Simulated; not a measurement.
All-electron atom: Ra56+ in [Ar] 3d10 4s2 4p2.

Method: non-relativistic Kohn-Sham, PBE, spin-unpolarised, spherical densities, point nucleus; relativity is left out, which matters for an element this heavy; computed with a radial shooting solver on a logarithmic mesh with Libxc functionals.

Energy parts (eV):
part                       energy
total                  -561017.94
kinetic                 560969.32
electron-nucleus      -1212231.85
Hartree                  97853.91
exchange-correlation     -7609.30

Orbitals (lengths in bohr, moments of r in powers of bohr; r(90%) holds 90 % of the orbital's charge):
orbital  occ.  eigenvalue (eV)  r(90%)
1s          2        -94742.32  0.0305
2s          2        -18843.47   0.110
2p          6        -18319.51  0.0978
3s          2        -6841.004   0.255
3p          6        -6597.616   0.247
3d         10        -6154.326   0.221
4s          2        -3453.227   0.475
4p          2        -3343.726   0.472
4d          0        -3153.392   0.460
5s          0        -2084.203   0.765

The highest occupied level is 4p at -3343.7 eV. For comparison, the ionisation energy in NIST's Atomic Spectra Database is 3682 eV (theoretical). In exact Kohn-Sham theory the highest level is minus the ionisation energy, but local and semilocal functionals leave it too shallow, through self-interaction and a potential that decays too fast; potentials with the right tail come closer.

Beside tabulated values, note that spin-unpolarised runs miss the spin-polarisation part of the exchange energy of open shells.

Cost: the calculation behind this took 0.1 s of wall time on one thread (processor not recorded).
